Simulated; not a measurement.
The numbers below are computed, except where a source is named.
Valence configurations of Lr IV (all share [Rn]). Level of theory: Dirac Kohn-Sham, PBE, spin-unpolarised, spherical densities, point nucleus; open shells are shared between the two j in proportion to 2j + 1 (a radial shooting solver on a logarithmic mesh with Libxc functionals). Energies are relative to 5f14; eigenvalues in eV.

valence           E (eV)  e(5f5/2)  e(5f7/2)  e(6d3/2)  e(6d5/2)  e(7p1/2)
5f14               0.000   -38.647   -35.980         -         -         -
5f13.5 6d0.5       7.169   -41.320   -38.598   -25.338   -24.029         -
5f11.5 6d0.5 7p2  63.515   -59.777   -56.810   -34.269   -32.390   -25.179
5f13 7s1          14.113   -46.008   -43.223         -         -         -
5f13 6d1          15.223   -44.021   -41.242   -26.258   -24.868         -
5f11 6d1 7p2      76.470   -62.622   -59.599   -35.189   -33.225   -25.502
5f13 7p1          22.320   -47.664   -44.876         -         -   -22.475
5f12 7p2          51.525   -56.950   -54.039         -         -   -24.842
5f11 6d2 7s1      57.048   -57.195   -54.185   -31.226   -29.431         -
5f12.5 6d0.5 7p1  31.832   -50.422   -47.577   -29.801   -28.211   -22.848

NIST lists [Rn] 5f14 as the ground configuration; this level of theory agrees among the configurations tried. The energies are those of spherical spin-averaged densities, not of single terms.

Run times: 10 timed runs behind this took 0.29 to 0.33 s of wall time each (median 0.31 s), on one thread (processor not recorded).
